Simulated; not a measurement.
Compare A (`N[Si@@H]1[SiH2][C@H]1F`) with its isomer B (`CN1[SiH2][SiH]1F`).

Program: an electronic-structure code. Geometries: PBE0-D4/def2-TZVP. ΔE: electronic, gas phase. CCSD(T)/CBS is the MP2 limit (def2-TZVPP, def2-QZVPP) plus CCSD(T) − MP2 in def2-TZVPP, frozen cores. DFT in def2-TZVPP. B3LYP here is the variant with VWN-RPA as its local correlation; programs differ in this. One conformer a species, not always the lowest. Close contacts that the SMILES don't draw, and that count in the energies: H···Si 1.63 Å in `N[Si@@H]1[SiH2][C@H]1F`.

(1) Which is lower in electronic energy at CCSD(T)/CBS, and by how much? (Best estimate.)

(2) Give E(B) − E(A) in kcal/mol with HF/def2-TZVPP, MP2/def2-TZVPP, PBE-D4, B2PLYP, ωB97M-V, r2SCAN-D4, B3LYP. (Best estimate.)

Largest T1 diagnostic: 0.014.

Results:

(1) The calculation gave: B, by 66.9 kcal/mol.

(2) The program gave: HF/def2-TZVPP -73.0, MP2/def2-TZVPP -70.9, PBE-D4 -60.4, B2PLYP -67.7, ωB97M-V -62.9, r2SCAN-D4 -65.7, B3LYP -65.5. None reverses the order clearly.

In def2-TZVPP, CCSD(T) changes the Hartree–Fock value by +6.4 kcal/mol (the triples alone add +0.9 kcal/mol) and MP2 changes it by +2.1 kcal/mol. From PBE to PBE0 (25 % exact exchange), in def2-TZVPP and without D4, E(B) − E(A) moves by −3.1 kcal/mol.

Wall times of runs on species here (11 atoms): PBE-D4/def2-TZVPP single point (2 runs), 2.5 to 2.9 s each; B97M-V/def2-TZVPP single point, 10 s; MP2/def2-QZVPP single point (2 runs), 24 to 25 s each; CCSD(T)/def2-TZVPP single point (2 runs), 2.7 to 3 min each. They ran on 4 threads of AMD EPYC 7R43 or Arm Neoverse V1 (where recorded). Some hosts were shared, and the program was a development build.
